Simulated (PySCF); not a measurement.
Work out the structure from these simulated measurements.

Formula: C7H7N.

* 13C NMR: chemical shifts (computed TMS as zero) by class: 158.1 (1 C), 149.9 (1 C), 121.0 (1 C), 54.7 (1 C), 21.0 (1 C), 20.5 (1 C), 16.2 (1 C) ppm [GIAO PBE0/pcSseg-1]
* NMR, other nuclei: isotropic shieldings of nuclei other than C and H, by class: -31 (1 N) ppm [GIAO PBE0/pcSseg-1]
* 1H NMR: chemical shifts (computed TMS as zero) by class: 6.52 (1 H), 3.04 (1 H), 3.01 (1 H), 2.45 (1 H), 2.04 (1 H), 1.89 (1 H), 1.62 (1 H) ppm [GIAO PBE0/pcSseg-1]
* Dipole: 4.04 D [PBE0/pcSseg-1]
* Rotational structure: rotational constants A, B, C: 5.487, 1.285, 1.198 GHz [GFN2-xTB]

Electronic properties: PySCF, gas phase, density fitting. Levels stand in brackets. One conformer (not necessarily the lowest) at the GFN2-xTB geometry, without solvent, vibrations or thermal averaging. Each NMR value is the plain mean over a class of atoms that symmetry, rotation or inversion makes alike.

Task: Give a SMILES that accounts for the data.

Result: Numbering: `[N:1]#[C:2][CH2:3][C:4]1=[CH:5][C@@H:6]2[CH2:7][C@H:8]12`. Its formula, C7H7N, gives 5 degrees of unsaturation: 2 rings and 3 π bonds in the structure found. 7 carbons fall into 7 classes; from least to most shielded: fully substituted alkene carbon [C4] (158.1 ppm), alkene CH carbon [C5] (149.9 ppm), nitrile carbon [C2] (121.0 ppm), three-membered-ring carbon [C7] (54.7 ppm), sp3 carbon next to a nitrile [C3] (21.0 ppm), sp3 carbon at a ring junction [C8] (20.5 ppm), sp3 carbon at a ring junction [C6] (16.2 ppm). Hydrogen classes from least to most shielded: 1 H on an alkene CH carbon, C5 (6.52 ppm), 1 H on an sp3 carbon next to a nitrile, C3 (3.04 ppm), 1 H on an sp3 carbon next to a nitrile, C3 (3.01 ppm), 1 H on an sp3 carbon at a ring junction, C8 (2.45 ppm), 1 H on an sp3 carbon at a ring junction, C6 (2.04 ppm), 1 H on a three-membered-ring carbon, C7 (1.89 ppm), 1 H on a three-membered-ring carbon, C7 (1.62 ppm). The other shieldings belong to: -31 ppm, nitrile nitrogen [N1]. The optimised geometry has point group C1 and is an asymmetric top. Structure: `N#CCC1=C[C@@H]2C[C@H]12`. Computed isomers that give other values at the same levels: `C#CCC#C/C=N\C` (13C chemical shifts (computed TMS as zero) by class: 146.8 (1 C), 101.0 (1 C), 81.8 (1 C), 78.9 (1 C), 76.8 (1 C), 46.8 (1 C), 12.3 (1 C) ppm); `[H]/N=C/[C@H](C)C#CC#C` (13C chemical shifts (computed TMS as zero) by class: 175.6 (1 C), 81.8 (1 C), 78.0 (1 C), 73.8 (1 C), 73.6 (1 C), 39.4 (1 C), 21.0 (1 C) ppm); `N#C[C@@]12CC=C[C@@H]1C2` (13C chemical shifts (computed TMS as zero) by class: 142.2 (1 C), 137.7 (1 C), 126.8 (1 C), 44.6 (1 C), 40.0 (1 C), 28.3 (1 C), 14.2 (1 C) ppm). The assignments are read from this structure; whether some other isomer fits the data as well wasn't checked. The mirror image fits equally.

The values belong to the conformer `[N:1]#[C:2][CH2:3][C:4]1=[CH:5][C@@H:6]2[CH2:7][C@H:8]12`: C2–C3–C4–C5 -127°.

Cost: 4 timed runs behind this (PBE0/pcSseg-1 NMR shielding; inputs of 15 atoms) needed 23 to 37 s of wall time each, on one thread of Arm Neoverse N1 or Intel Xeon Platinum 8259CL (where recorded). Some hosts were shared with other jobs.
